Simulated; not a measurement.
Reactions of CH₅AsO, SMILES `CO[AsH2]`.

Computed with an electronic-structure code on PBE0-D4/def2-TZVP structures; ΔE is electronic, products minus reactants. CCSD(T)/CBS is the MP2 limit (def2-TZVPP, def2-QZVPP) plus CCSD(T) − MP2 in def2-TZVPP, frozen cores. This one scheme is used for every species, atoms too. Open shells (•) are unrestricted, without spin–orbit coupling. Spin–orbit coupling would lower the free atoms: a little for F. For As outer-core shells are correlated without core-valence functions, so the limit isn't a true one: a few kJ/mol of doubt a bond, and 10 to 20 or more in all where bonds break to atoms. Scalar relativity is left out up to krypton. One conformer a species, not always the lowest.

**Question.** Order these by ΔE at CCSD(T)/CBS, lowest first. (Best estimate.)
A. `CO[AsH2]` + `C[NH][AlH][F]` → `C[N](C)[AlH][F]` + `O[AsH2]`
B. `CO[AsH2]` + `N[SiH](C=O)CO` → `N[SiH]([AsH2])C=O` + `COCO`
C. `CO[AsH2]` + F• → `CO[AsH]`• + H–F
D. `CO[AsH2]` + `N[SiH](N)O` → `CN[SiH](N)O` + `O[AsH2]`
E. `CO[AsH2]` + NH₃ → `N[AsH2]` + CH₃OH
F. `CO[AsH2]` + `F[C](F)F`• → `CO[AsH]`• + `FC(F)F`

**Answer.** C (-274.0 kJ/mol), F (-157.0 kJ/mol), B (-41.0 kJ/mol), A (-17.1 kJ/mol), D (-2.5 kJ/mol), E (+20.7 kJ/mol).

Largest T1 diagnostic: 0.016, for `CO[AsH]`•.

Wall times of runs on species here: PBE0-D4/def2-TZVP vibrational analysis (13 runs), 1.2 s to 3.8 min each. They ran on 2 to 4 threads of various AMD EPYC, Arm Neoverse and Intel Xeon processors (where recorded). Some shared hosts; development build.
